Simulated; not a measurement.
A set of 12 reactions (ligand exchange), with CCSD(T)/CBS values in kJ/mol:

```json
{"reaction": "`C[O][Al]([Cl])[O]C` + NH₃ → `C[O][Al]([NH2])[Cl]` + CH₃OH", "ΔE": "38.6"}
{"reaction": "`CC(=S)[SiH2]O` + `C=C[SiH](O)O` → `C=C[SiH](O)O[SiH2]O` + `CC=S`", "ΔE": "-119.9"}
{"reaction": "`[OH][Ti]([F])([SH])[Cl]` + H₂Se → `[OH][Ti]([F])([Cl])[SeH]` + H₂S", "ΔE": "-10.1"}
{"reaction": "`FCO[SiH2][SiH3]` + `B1CN1` → `[SiH3]N1BC1` + `FCO[SiH3]`", "ΔE": "-76.6"}
{"reaction": "`C[O][Ti]([F])([F])[SeH]` + HCl → `[F][Ti]([F])([Cl])[SeH]` + CH₃OH", "ΔE": "4.6"}
{"reaction": "`O[SiH2][CH2][SnH3]` + `OCO` → `OCO[SiH2]O` + `[CH3][SnH3]`", "ΔE": "-97.3"}
{"reaction": "`OBO` + CH₃OH → `COBO` + H₂O", "ΔE": "-6.0"}
{"reaction": "`ClBBr` + `OC(F)(F)F` → `FC(F)(F)OBCl` + HBr", "ΔE": "-36.6"}
{"reaction": "`C[SiH2][SiH](O)Cl` + H₂S → `O[SiH](S)Cl` + `C[SiH3]`", "ΔE": "-69.2"}
{"reaction": "`O[SiH](S)[SiH2][SiH3]` + `OC1=CS1` → `[SiH3]OC1=CS1` + `O[SiH]([SiH3])S`", "ΔE": "-84.0"}
{"reaction": "`OBO` + `O[SiH2][SiH3]` → `OBO[SiH2][SiH3]` + H₂O", "ΔE": "-7.0"}
{"reaction": "`C[N](C)[W](=[O])(=[O])[F]` + HCl → `[O]=[W](=[O])([F])[Cl]` + `CNC`", "ΔE": "-14.7"}
```

Gas-phase electronic energies from the program, PBE0-D4/def2-TZVP geometries. CCSD(T)/CBS adds triple-zeta CCSD(T) − MP2 to the extrapolated MP2 energy (def2 sets, frozen cores). This one scheme is used for every species. DFT in def2-TZVPP. B3LYP here is the variant with VWN-RPA as its local correlation; programs differ in this. Elements past krypton have def2 core potentials. For Br, Se, Sn, Ti, W outer-core shells are correlated without core-valence functions, which leaves a few kJ/mol of doubt a bond. Scalar relativity is left out up to krypton. One conformer a species, not always the lowest.

Question: Give the mean, mean absolute and largest difference (level minus CCSD(T)/CBS, kJ/mol) for: PBE-D4, r2SCAN-D4, PBE0-D4, B3LYP-D4, ωB97X-V, ωB97M-V, B2PLYP, PBE0, B3LYP, CCSD/def2-TZVPP, CCSD(T)/def2-TZVPP, MP2/def2-QZVPP, SCS-MP2/def2-QZVPP, HF/CBS(def2). (An estimate is asked.)

Answer: the program gave:
```json
{"level": "PBE-D4", "mean": "7.5", "mean absolute": "9.8", "largest": "24.9"}
{"level": "r2SCAN-D4", "mean": "1.2", "mean absolute": "4.5", "largest": "-9.4"}
{"level": "PBE0-D4", "mean": "4.7", "mean absolute": "7.3", "largest": "19.8"}
{"level": "B3LYP-D4", "mean": "0.1", "mean absolute": "2.8", "largest": "-6.0"}
{"level": "ωB97X-V", "mean": "0.8", "mean absolute": "3.5", "largest": "-6.4"}
{"level": "ωB97M-V", "mean": "-0.8", "mean absolute": "2.7", "largest": "-6.9"}
{"level": "B2PLYP", "mean": "-2.2", "mean absolute": "4.3", "largest": "-10.9"}
{"level": "PBE0", "mean": "4.1", "mean absolute": "8.1", "largest": "18.4"}
{"level": "B3LYP", "mean": "-0.9", "mean absolute": "4.3", "largest": "-13.7"}
{"level": "CCSD/def2-TZVPP", "mean": "-0.3", "mean absolute": "3.3", "largest": "7.0"}
{"level": "CCSD(T)/def2-TZVPP", "mean": "0.6", "mean absolute": "2.0", "largest": "4.6"}
{"level": "MP2/def2-QZVPP", "mean": "-2.9", "mean absolute": "3.9", "largest": "-10.8"}
{"level": "SCS-MP2/def2-QZVPP", "mean": "-4.0", "mean absolute": "4.8", "largest": "-13.7"}
{"level": "HF/CBS(def2)", "mean": "-10.1", "mean absolute": "13.3", "largest": "-28.3"}
```

The largest T1 diagnostic in the set is 0.025, for `[OH][Ti]([F])([SH])[Cl]` (customary mark 0.02).

CCSD(T)/CBS is a level of theory with its own doubt, and the functionals carry their triple-zeta basis error, so these figures describe this set and don't rank the functionals.

Wall-clock times of runs on species here (2 to 15 atoms): PBE-D4/def2-TZVPP single point (42 runs), 0.2 to 9 s each on 2 to 4 threads, plus one NVIDIA H100 GPU for 4 of the runs; B3LYP-D4/def2-TZVPP single point (42 runs), 0.25 to 12 s each on 2 to 4 threads, plus one NVIDIA H100 GPU for 4 of the runs; B97M-V/def2-TZVPP single point (30 runs), 0.55 to 12 s each on 2 to 4 threads, plus one NVIDIA H100 GPU for one of the runs; wB97M-V/def2-TZVPP single point (42 runs), 0.55 to 25 s each on 2 to 4 threads, plus one NVIDIA H100 GPU for 4 of the runs; PBE0-D4/def2-TZVP relaxation (42 runs), 0.6 s to 1.7 min each on 2 to 4 threads, plus one NVIDIA H100 GPU for 7 of the runs; PBE0-D4/def2-TZVP vibrational analysis (30 runs), 0.8 s to 3.2 min each on 2 to 4 threads, plus one NVIDIA H100 GPU for one of the runs. They ran on various AMD EPYC, Arm Neoverse and Intel Xeon processors (where recorded). Some hosts and some GPUs were shared, and the program was a development build.
